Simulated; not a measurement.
Results of a calculation; reference values are marked as such.
All-electron atom: Db+ in [Rn] 5f14 6d2 7s2. Code: a radial shooting solver on a logarithmic mesh with Libxc functionals. Model: scalar-relativistic Kohn-Sham, PBE, spin-unpolarised, spherical densities, finite nucleus; Fermi nuclear charge, rms radius 5.96 fm (estimated from 0.836 A^(1/3) + 0.57 fm).

Local quantities along the radius. ELF = 1/(1 + alpha^2) is the electron localisation function; alpha = (tau - tau_W)/tau_unif compares the Pauli kinetic energy density with that of the uniform gas; -r V(r) is the screened charge that the Kohn-Sham potential presents (atomic units); r v_xc is r times the local exchange-correlation potential (hartree bohr); 4 pi r^2 rho is in e/bohr. tau is taken from the large components.

r (bohr)     ELF    alpha  -r V(r)    r v_xc  4 pi r^2 rho
0.0007645  1.000  0.01590    104.4   -0.1775         34.04
0.00089    1.000  0.01748    104.3   -0.1887         40.43
0.001044   1.000  0.01950    104.2   -0.2023         48.19
0.001226   1.000  0.02201    104.0   -0.2177         57.07
0.001427   0.999  0.02497    103.9   -0.2343         66.56
0.001674   0.999  0.02893    103.7   -0.2535         77.62
0.001949   0.999  0.03377    103.4   -0.2736         89.02
0.002288   0.998  0.04049    103.2   -0.2965         101.7
0.002663   0.998  0.04905    102.8   -0.3195         114.1
0.003125   0.996  0.06145    102.5   -0.3449         126.9
0.003667   0.994  0.07909    102.0   -0.3709         138.7
0.004269   0.989   0.1034    101.6   -0.3955         148.2
0.00501    0.980   0.1414    101.0   -0.4205         155.6
0.005833   0.963   0.1966    100.4   -0.4426         159.4
0.006845   0.924   0.2869    99.69   -0.4632         159.5
0.008032   0.845   0.4290    98.85   -0.4807         155.7
0.009351   0.714   0.6323    97.95   -0.4942         149.6
0.01097    0.540   0.9229    96.87   -0.5059         142.3
0.01277    0.402    1.219    95.72   -0.5160         137.4
0.01499    0.337    1.403    94.34   -0.5320         137.7
0.01759    0.362    1.328    92.81   -0.5695         145.9
0.02048    0.462    1.080    91.19   -0.6322         161.4
0.02403    0.603   0.8108    89.30   -0.7131         183.1
0.02798    0.708   0.6424    87.29   -0.7862         202.6
0.03283    0.751   0.5757    84.94   -0.8467         214.5
0.03822    0.720   0.6232    82.49   -0.8815         212.3
0.04486    0.599   0.8190    79.65   -0.8926         197.1
0.05264    0.428    1.155    76.54   -0.8879         178.4
0.06128    0.349    1.367    73.36   -0.9000         170.3
0.07191    0.417    1.181    69.79   -0.9850         179.8
0.08372    0.575   0.8589    66.19    -1.112         199.7
0.09825    0.689   0.6725    62.17    -1.216         212.4
0.1153     0.669   0.7036    57.93    -1.249         200.2
0.1342     0.510   0.9806    53.74    -1.215         170.1
0.1575     0.340    1.395    49.20    -1.167         143.7
0.1834     0.382    1.272    44.88    -1.246         142.5
0.2152     0.588   0.8374    40.35    -1.420         157.6
0.2505     0.703   0.6498    36.09    -1.524         159.7
0.294      0.666   0.7088    31.77    -1.499         133.1
0.345      0.457    1.089    27.66    -1.362         92.71
0.4016     0.292    1.555    23.95    -1.235         66.88
0.4713     0.399    1.226    20.37    -1.315         60.54
0.5487     0.598   0.8193    17.17    -1.447         61.74
0.6439     0.637   0.7546    14.03    -1.496         57.12
0.7556     0.562   0.8827    11.26    -1.455         45.82
0.8796     0.486    1.028    9.040    -1.386         34.48
1.032      0.469    1.064    7.156    -1.326         25.09
1.202      0.493    1.015    5.745    -1.272         18.24
1.41       0.488    1.025    4.582    -1.189         12.32
1.655      0.409    1.202    3.686    -1.074         7.734
1.927      0.306    1.505    3.041   -0.9651         4.803
2.261      0.259    1.691    2.554   -0.8836         3.002
2.632      0.303    1.516    2.240   -0.8435         2.018
3.089      0.399    1.228    1.999   -0.7946         1.305
3.596      0.436    1.138    1.792   -0.6972        0.7744
4.22       0.353    1.353    1.609   -0.5738        0.3726
4.952      0.181    2.124    1.506   -0.4950        0.1430
5.765      0.054    4.180    1.421   -0.4179       0.04498
6.765      0.008    11.14    1.295   -0.2944      0.009770
7.875      0.001    36.96    1.177   -0.1770      0.001638
9.242      0.000    176.4    1.088  -0.08841     0.0001687

On this mesh the ELF has minima near r = 0.015, 0.061, 0.16, 0.40, 2.3 bohr, which separate the shells, and maxima near 0.033 (0.75), 0.098 (0.69), 0.25 (0.70), 0.64 (0.64), 1.2 (0.49), 3.6 (0.44).

The run behind this took 0.23 s on one thread (processor not recorded).
